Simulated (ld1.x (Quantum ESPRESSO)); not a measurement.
**What one change does to a pseudopotential (polonium (Po), TM)**

```json
{"Element": "Po (Z = 84)", "Generator": "ld1.x (Quantum ESPRESSO) 7.5", "Type": "norm-conserving Troullier–Martins (Kleinman–Bylander form)", "Functional": "PBE", "Relativity": "scalar-relativistic", "Frozen core": "[Xe] 4f14 5d10", "Valence charge": "6", "Reference configuration": "6s2 6p4", "Partial waves": "6s (bound): rc 1.50 bohr; 6p (bound): rc 2.10 bohr", "Local potential": "the p channel", "Core correction": "a·sin(br)/r model core, default radius (core density twice the valence density)"}
```

All-electron outer shells of the reference configuration (PBE, scalar-relativistic, ld1.x):

```
shell  level (eV)  outermost node (bohr)  outermost maximum (bohr)
   5p     -106.19                   0.47                      0.83
   5d      -33.23                   0.50                      0.99
   6s      -16.91                   0.96                      1.79
   6p       -5.62                   1.11                      2.30
```

Change: wave 6p (bound): rc 2.10 bohr becomes 6p (bound): rc 2.82 bohr.

Cutoffs: the cutoffs (Ry, on a coarse ladder) from which the occupation-weighted sum of valence levels, in a spherical-Bessel basis at the reference potential, stays within 10 and 1 mRy of its value at 400 Ry; they do not see the model core or the augmentation charge, which bear on the density cutoff. Errors are all-electron minus pseudo energies relative to the spin-unpolarised reference configuration.

Predict the effect on cutoff, ghosts and configuration errors.

The potential gets neither clearly harder nor softer (60 Ry and 140 Ry → 60 Ry and 140 Ry); the s channel sets the loose cutoff, while the largest relative change is in p, which becomes softer; of the 7 tests that both files solve, the error grows in 0 and shrinks in 4 by more than 15 % and 0.3 meV (median size 50.3 → 45.8 meV); neither file shows a bound ghost. That the errors move this way runs against the usual rule that smaller radii transfer better.

```csv
quantity,base,changed
"cutoff, loose",60 Ry,60 Ry
"cutoff, tight",140 Ry,140 Ry
loose cutoff by channel (10 mRy a level),"s 40 Ry, p 10 Ry","s 40 Ry, p 6 Ry"
bound ghosts,none,none
"error for 6s2 6p3, meV [ΔE 9.21 eV]",-9.2,-7.5
"error for 6s2 6p2, meV [ΔE 26.20 eV]",-50,-46
"error for 6s2 6p1, meV [ΔE 51.71 eV]",-168,-171
"error for 6s2 6p3.5, meV [ΔE 3.69 eV]",-2.5,-2.1
"error for 6s0 6p6, meV [ΔE 23.23 eV]",-146,-94
"error for 6s1 6p5, meV [ΔE 11.46 eV]",-36,-23
"error for 6s2 6p0, meV [ΔE 86.31 eV]",-426,-476
```

Run times: of two timed runs behind this, the shorter took 1.6 s of wall time and the longer 2.1 s, on one thread (processor not recorded).
